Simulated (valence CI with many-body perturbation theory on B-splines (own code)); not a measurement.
The numbers below are computed, except where a source is named.
Run record, Lr⁷⁰⁺

Method: relativistic CI+MBPT: five valence electrons over a frozen Dirac-Fock core [Ar] 3d10, a basis of 11 s, 11 p, 10 d, 8 f, 5 g, 2 h functions for each j, with the one-electron correlation potential Σ1 (screened to all orders), the two-electron term Σ2, the three-electron term Σ3, Breit, model QED; selected single and double excitations, second order for the rest, scaled by the run's own slope (own B-spline code, finite nucleus).

Command, and the settings that its task file holds:

```sh
python run_cv.py task.json out
```

```
atom Lr  Z=103  mass_number=266  rms_radius_fm=5.9465
core [Ar] 3d10
valence 4s2 4p3
avg = 1
basis = M
breit = 1
cap = 32000
capref = 2000
cscale = 1
de = 0.0
dress = 0
eps = 2e-08
extrap = 1
h = 0.27
hh = 1
l2 = 3
lcore = 6
maxit = 60
n2 = 5
natural = 1
nlev = 150
nno = [5, 5, 5, 4, 2, 1]
nroot = 36
nsp = [6, 6, 5, 4, 3, 1]
pt2 = 1
qed = 1
rpa = 1
s1 = 1
s2 = 1
s3 = 1
screen = 1
tol = 2e-05
whole = 1
```

(1) Roughly how long does this run take on one core of Arm Neoverse V1, and how much memory?

Log. The first blocks belong to the next ion, which gives the ionisation energy. Fields: 2J, parity (1 odd), roots, reference size, generating configurations, candidates as configurations/state functions, variational space P, stored matrix elements, Davidson steps; e2 is the range of second-order energies in hartree. The first line gives the box (bohr), its intervals, the orbitals and the steps of their self-consistent field. Window is the range of levels sought, series limit the energy at which the first omitted orbital would enter, core excitation an estimate of the first excitation out of the core, left out the lowest levels not solved, and shifts from estimates the range by which levels moved from their first estimate, all in cm⁻¹.

```
rmax 3.3 intervals 57 orbitals 83 references ['4s2 4p3', '4s2 4p2 4d', '4s 4p4', '4s2 4p2 4f', '4s2 4p 4d2'] scf 3 t 1.6
2J=0 par=0 roots 2 ref 22 generators 5 cand 12758/20285 P 2317/3199 nnz 1.4e+06 it 5
2J=0 par=0 roots 2 ref 22 generators 8 cand 14559/24880 P 3588/5212 nnz 3.1e+06 it 5
   second order: generators 11 cand 23287/45111 e2 -0.00004 -0.00001
reference levels 1262, estimated 680, window 13105845 1/cm; series limit 31008965, core excitation 28081437
2J=3 par=1 roots 23 ref 145 generators 25 cand 75950/913095 P 1706/7146 nnz 5.1e+06 it 10
2J=3 par=1 roots 23 ref 145 generators 48 cand 99730/1464001 P 6243/31999 nnz 5.8e+07 it 15
   second order: generators 72 cand 118217/1798618 e2 -0.00916 -0.00256
2J=3 par=0 roots 26 ref 102 generators 27 cand 80590/1019396 P 1665/7194 nnz 5.1e+06 it 9
2J=3 par=0 roots 26 ref 102 generators 62 cand 107315/1623329 P 6608/31996 nnz 5.2e+07 it 12
   second order: generators 89 cand 156328/2682181 e2 -0.00960 -0.00358
2J=5 par=0 roots 27 ref 113 generators 26 cand 80365/1274984 P 1469/7204 nnz 5.3e+06 it 8
2J=5 par=0 roots 27 ref 113 generators 62 cand 110335/2228884 P 5891/32000 nnz 5.5e+07 it 10
   second order: generators 85 cand 152102/3374417 e2 -0.01137 -0.00480
2J=5 par=1 roots 22 ref 163 generators 19 cand 69527/988975 P 1470/7276 nnz 5.7e+06 it 8
2J=5 par=1 roots 22 ref 163 generators 46 cand 102684/1924831 P 5483/31998 nnz 6.2e+07 it 10
   second order: generators 65 cand 120595/2316780 e2 -0.00942 -0.00459
2J=1 par=1 roots 13 ref 86 generators 19 cand 63261/397828 P 2107/6400 nnz 3.7e+06 it 5
2J=1 par=1 roots 13 ref 86 generators 39 cand 88977/728784 P 8313/32000 nnz 5.4e+07 it 8
   second order: generators 55 cand 103412/917370 e2 -0.00475 -0.00150
2J=7 par=1 roots 18 ref 152 generators 18 cand 72078/1105595 P 1398/6967 nnz 5.2e+06 it 8
2J=7 par=1 roots 18 ref 152 generators 44 cand 100566/2071321 P 5500/31998 nnz 6.1e+07 it 9
   second order: generators 62 cand 118337/2482419 e2 -0.00964 -0.00516
2J=1 par=0 roots 17 ref 62 generators 26 cand 77838/545371 P 2340/6400 nnz 3.3e+06 it 5
2J=1 par=0 roots 17 ref 62 generators 59 cand 119940/956885 P 9366/31995 nnz 4.2e+07 it 7
   second order: generators 86 cand 169481/1525455 e2 -0.00604 -0.00229
2J=7 par=0 roots 21 ref 93 generators 23 cand 81332/1394458 P 1313/6987 nnz 5.2e+06 it 5
2J=7 par=0 roots 21 ref 93 generators 54 cand 110949/2377395 P 5558/31996 nnz 5.6e+07 it 9
   second order: generators 75 cand 133166/3166878 e2 -0.01040 -0.00706
2J=9 par=0 roots 15 ref 64 generators 19 cand 74431/1228150 P 1421/6396 nnz 4.5e+06 it 8
...
2J=11 par=1 roots 3 ref 74 generators 19 cand 74100/1370026 P 5569/31989 nnz 6.6e+07 it 5
   second order: generators 36 cand 93813/1861536 e2 -0.00321 -0.00227
2J=11 par=0 roots 6 ref 30 generators 11 cand 59684/956932 P 1523/6400 nnz 4.3e+06 it 5
2J=11 par=0 roots 6 ref 30 generators 25 cand 86088/1694937 P 5295/31999 nnz 6.6e+07 it 7
   second order: generators 41 cand 111957/2466275 e2 -0.00616 -0.00329
2J=13 par=0 roots 2 ref 10 generators 5 cand 36039/488216 P 1951/6400 nnz 4e+06 it 4
2J=13 par=0 roots 2 ref 10 generators 12 cand 58666/960876 P 5694/31946 nnz 7.4e+07 it 5
   second order: generators 28 cand 92790/1797609 e2 -0.00252 -0.00159
left out: unestimated 14831918, estimated 13796375, shifts from estimates -1457 to 172
operators 3.1
```

The Davidson iterations converged.

No measured spectrum was set against this ion. As an estimate, large intervals hold to a few tenths of a per cent, small ones and those within an open d or f shell to about a per cent. Among the levels kept, up to 2200 cm⁻¹ of a level comes from second order outside the variational space, and about a tenth of that is noise between levels of different J, which matters for small intervals.

| Property | Result |
| --- | --- |
| Valence energy | -1098.342 hartree |
| Ionisation energy | 5252.1 eV (NIST: 5250 ± 60 eV (theoretical)) |
| Reference configurations for the orbitals | 4s2 4p3, 4s2 4p2 4d, 4s 4p4, 4s2 4p2 4f, 4s2 4p 4d2 |
| Radial orbitals | 83 |
| Box radius | 3.267 bohr |
| Largest variational space | 32000 |
| Lowest levels | (4s^2 4p1/2^2 4p3/2) J=3/2 0.00, (4s^2 4p1/2^2 4d3/2) J=3/2 262.62, (4s^2 4p1/2^2 4d5/2) J=5/2 387.07, (4s^2 4p1/2 4p3/2^2) J=3/2 571.16, (4s^2 4p1/2 4p3/2^2) J=5/2 579.10, (4s^2 4p1/2 4p3/2^2) J=1/2 590.43, (4s^2 4p1/2^2 4f5/2) J=5/2 670.73, (4s^2 4p1/2^2 4f7/2) J=7/2 709.62, (4s 4p1/2^2 4p3/2^2) J=5/2 755.99, (4s 4p1/2^2 4p3/2^2) J=1/2 780.59, (4s 4p1/2^2 4p3/2^2) J=3/2 782.32, (4s^2 4p1/2 4p3/2 4d3/2) J=5/2 [a] 831.69, (4s^2 4p1/2 4p3/2 4d3/2) J=3/2 [a] 833.31, (4s^2 4p1/2 4p3/2 4d3/2) J=1/2 [a] 833.33 eV |

Levels are named by their leading jj configuration (3d3/2^4 stands for four electrons in 3d with j = 3/2), which in mixed levels can hold well under half, so a name can repeat and another be missing. Letters in brackets count levels of one name in rising energy.

## Answers

(1) 5.4 min on 1 thread of Arm Neoverse V1, with other jobs on the host, peak memory 1.1 GiB.
